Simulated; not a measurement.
`C[N](C)[ZnH]` → `[ZnH2]` + `C=NC` at 600 K and 1 bar (β-hydride elimination).

Computed with an electronic-structure code on PBE0-D4/def2-TZVP structures; ΔE is electronic, products minus reactants. CBS: MP2 limit from def2 TZ/QZ plus the TZ coupled-cluster correction, frozen cores. Scalar relativity is left out up to krypton.

| species | CCSD(T)/CBS energy (Eh) | H − E (kJ/mol) | S (J/(mol·K)) |
| --- | --- | --- | --- |
| `C[N](C)[ZnH]` | -1913.37223 | 285.4 | 406.3 |
| `[ZnH2]` | -1779.54550 | 52.6 | 230.0 |
| `C=NC` | -133.77870 | 215.0 | 312.3 |

H − E and S are ideal-gas, rigid-rotor, harmonic terms from PBE0-D4/def2-TZVP. 1 Eh = 2625.50 kJ/mol, R = 8.31446 J/(mol·K).

Question: By hand: ΔE, ΔH, ΔS and ΔG.

Answer: ΔE = (-1779.54550) + (-133.77870) − (-1913.37223) = 0.04803 Eh = 126.1 kJ/mol. Δ(H − E) = 52.6 + 215.0 − 285.4 = -17.8, so ΔH = 108.3 kJ/mol. ΔS = 230.0 + 312.3 − 406.3 = 136.0 J/(mol·K). ΔG = 108.3 − 600 × (136.0)/1000 = 26.7 kJ/mol.

Question: By hand: the equilibrium constant, and the temperature at which ΔG would vanish if ΔH and ΔS stayed fixed.

Answer: log₁₀ K = −ΔG/(RT ln 10) = -2.3. ΔG = 0 at ΔH/ΔS = 796 K.

The number of gas molecules changes by +1, which sets the sign of ΔS. A doubt of 5 kJ/mol in ΔE shifts log₁₀ K by 0.4 here. These are equilibria of isolated gas molecules and say nothing of rates. Largest T1 diagnostic: 0.016 (customary marks: 0.02 for closed shells, 0.045 for open ones).

Wall times of runs on species here (3 to 11 atoms): PBE0-D4/def2-TZVP relaxation (3 runs), 3.4 to 23 s each; PBE0-D4/def2-TZVP vibrational analysis (3 runs), 9 s to 2 min each. They ran on 2 to 4 threads of Arm Neoverse V2 (where recorded). Some hosts were shared, so the times are rough. The program was a development build.
